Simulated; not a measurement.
Neutral fluorine, 9 electrons, occupied as [He] 2s1.5 2p5.5 (fractional occupations, a model configuration). All-electron calculation, non-relativistic Kohn-Sham, RPBE, spin-polarised, spherical densities, point nucleus; open shells are filled with parallel spins first. Program: a radial shooting solver on a logarithmic mesh with Libxc functionals.

Local quantities along the radius. ELF = 1/(1 + alpha^2) is the electron localisation function; alpha = (tau - tau_W)/tau_unif compares the Pauli kinetic energy density with that of the uniform gas (summed over spins); s = |grad rho|/(2 (3 pi^2)^(1/3) rho^(4/3)) is the reduced gradient; r v_xc is r times the local exchange-correlation potential of spin up (hartree bohr).

r (bohr)    ELF     alpha       s   r v_xc
0.01177   1.000  0.005287  0.4095  -0.1179
0.01449   1.000  0.005650  0.4160  -0.1359
0.01799   1.000  0.006154  0.4245  -0.1582
0.02215   1.000  0.006814  0.4347  -0.1835
0.02749   1.000  0.007770  0.4481  -0.2140
0.03384   1.000  0.009089  0.4646  -0.2477
0.042     1.000   0.01112  0.4864  -0.2870
0.05171   1.000   0.01416  0.5135  -0.3283
0.06367   1.000   0.01909  0.5485  -0.3719
0.07902   0.999   0.02801  0.5962  -0.4172
0.09729   0.998   0.04420  0.6569  -0.4577
0.1207    0.994   0.07905  0.7401  -0.4916
0.1487    0.976    0.1556  0.8436  -0.5113
0.1845    0.888    0.3547  0.9701  -0.5134
0.2272    0.588    0.8371   1.069  -0.4994
0.2819    0.234     1.810   1.017  -0.4711
0.3471    0.146     2.414  0.7126  -0.4474
0.4308    0.254     1.715  0.3977  -0.5567
0.5304    0.524    0.9524  0.3315  -0.6828
0.6583    0.735    0.6008  0.4063  -0.7801
0.8106    0.810    0.4837  0.5241  -0.8383
1.006     0.822    0.4648  0.6761  -0.8538
1.239     0.789    0.5174  0.8667  -0.8216
1.537     0.694    0.6633   1.147  -0.7366
1.893     0.524    0.9529   1.550  -0.6095
2.349     0.293     1.555   2.198  -0.4864
2.892     0.118     2.732   3.227  -0.4823
3.589     0.032     5.496   5.331  -0.4449
4.419     0.006     12.83   9.730  -0.2829

On this mesh the ELF has minima near r = 0.35 bohr, which separate the shells, and maxima near 0.90 (0.82).

Timing: the run behind this took 0.1 s (wall time) on one thread (processor not recorded).
